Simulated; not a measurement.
The lead ion Pb3+, configuration [Xe] 4f14 5d10 6s1. Calculated with a radial shooting solver on a logarithmic mesh with Libxc functionals: scalar-relativistic Kohn-Sham, LDA (Slater exchange, Perdew-Wang correlation), spin-polarised, spherical densities, finite nucleus; open shells are filled with parallel spins first (spin-orbit coupling, left out, can overturn this in heavy ions); Fermi nuclear charge, rms radius 5.5012 fm.

Normalised radial functions P(r) = r R(r), r in bohr:

r           5p up    5d up    6s up
0.001119   0.0035   0.0000   0.0399
0.001517   0.0058   0.0000   0.0490
0.002039   0.0094   0.0001   0.0589
0.002764   0.0154   0.0002   0.0697
0.003745   0.0251   0.0004   0.0801
0.005036   0.0400   0.0008   0.0878
0.006825   0.0637   0.0019   0.0902
0.009249   0.0989   0.0041   0.0824
0.01244    0.1467   0.0088   0.0603
0.01685    0.2090   0.0187   0.0186
0.02266    0.2737   0.0376  -0.0388
0.03071    0.3197   0.0733  -0.1016
0.04162    0.3010   0.1326  -0.1381
0.05596    0.1717   0.2143  -0.1098
0.07583   -0.0856   0.3035   0.0030
0.1028    -0.3666   0.3415   0.1482
0.1382    -0.4391   0.2476   0.1909
0.1873    -0.1154  -0.0259   0.0299
0.2518     0.4278  -0.3594  -0.2162
0.3412     0.6507  -0.4988  -0.2459
0.4625     0.1372  -0.2181   0.0777
0.6218    -0.7171   0.3512   0.4008
0.8427    -1.1926   0.8589   0.2920
1.133     -0.9933   0.9860  -0.2252
1.535     -0.5011   0.7653  -0.7183
2.081     -0.1529   0.4219  -0.8002
2.798     -0.0270   0.1626  -0.5242
3.792     -0.0021   0.0370  -0.1966
5.139     -0.0001   0.0042  -0.0380
6.909     0.0000   0.0002  -0.0034

5p up: eigenvalue -114.80 eV, 3 radial nodes at r = 0.0694, 0.200, 0.486 bohr, <r> = 0.976 bohr, 90 % of the charge inside 1.41 bohr. 5d up: eigenvalue -49.846 eV, 2 radial nodes at r = 0.183, 0.523 bohr, <r> = 1.28 bohr, 90 % of the charge inside 1.93 bohr. 6s up: eigenvalue -38.363 eV, 5 radial nodes at r = 0.0187, 0.0754, 0.194, 0.437, 1.01 bohr, <r> = 2.08 bohr, 90 % of the charge inside 2.97 bohr.

Time and hardware: the run behind this took 0.28 s of wall time on one thread (processor not recorded).
